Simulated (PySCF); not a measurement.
## Si2GeH8O

The system: Si2GeH8O, a small molecule; neutral, singlet. The structure, one conformer, was relaxed in the gas phase by PBE0-D3(BJ)/def2-SVP. No frequency run checks that it is a minimum.

SMILES: O[SiH]([SiH3])[GeH3]

```tsv
atom	x (Å)	y (Å)	z (Å)
Si1	0.234	0.651	-0.381
Si2	1.885	-0.807	0.412
Ge3	-1.926	-0.365	-0.257
O4	0.299	2.020	0.586
H5	0.492	0.978	-1.824
H6	1.952	-1.992	-0.500
H7	3.224	-0.145	0.451
H8	1.529	-1.279	1.785
H9	-3.012	0.597	-0.785
H10	-2.279	-0.716	1.201
H11	-1.985	-1.657	-1.096
H12	-0.375	2.688	0.427
```

Shieldings: GIAO PBE0/pcSseg-2. Shifts are against computed references at the same level: H TMS (σ 31.24 ppm), Si TMS (σ 341.3 ppm). Core levels by delta-SCF with SCAN, pcX-2 on the ionised atom and pcseg-1 elsewhere, spin-free X2C (2p3/2 is the spin-free 2p value less a third of a first-order spin-orbit splitting); from the vacuum level, for chosen atoms.

**Question.** Give the shieldings and core levels atom by atom.

**Answer.** 
| atoms | bonded to | σ (ppm) | δ (ppm) | core level (eV) |
| --- | --- | --- | --- | --- |
| Si1 | 1 Ge + 1 O + 1 Si + 1 H | 347.2 | -5.9 | 2p3/2 106.93 |
| Si2 | 1 Si + 3 H | 448.5 | -107.2 | 2p3/2 106.51 |
| Ge3 | 1 Si + 3 H | 1677.6 | - | - |
| O4 | 1 Si + 1 H | 320.9 | - | 1s 538.44 |
| H5 | 1 Si | 25.16 | 6.09 | - |
| H6 H7 H8 | 1 Si | 27.58 | 3.67 | - |
| H9 H10 H11 | 1 Ge | 27.68 | 3.56 | - |
| H12 | 1 O | 31.06 | 0.19 | - |

Values are those of this one static structure, with the three H of a rotating XH3 group averaged; atoms that internal rotation interchanges would show their mean in an NMR spectrum.

**Question.** Which of Si1, Si2 holds its core electrons tightest, and by how much against the loosest?

**Answer.** Si1 (bonded to 1 Ge + 1 O + 1 Si + 1 H), by 0.42 eV over Si2 (bonded to 1 Si + 3 H).

**Question.** By CAM-B3LYP/def2-SVPD (TDDFT singlets, Tamm-Dancoff triplets, ionisation by delta-SCF), where does absorption start, and what does vertical ionisation take?

**Answer.** The lowest singlet lies at 5.83 eV (f 0.021), the strongest of the first 6 at 7.43 eV (f 0.296), the lowest triplet at 5.27 eV; vertical ionisation takes 9.59 eV.

Shieldings and excitations lack spin-orbit coupling, which matters at and next to atoms heavier than Zn.

The 3 runs behind this took 2.9 min in all, one thread each of Arm Neoverse V1 on a shared host, launched as `OMP_NUM_THREADS=1 python cluster_run.py task.json out`.
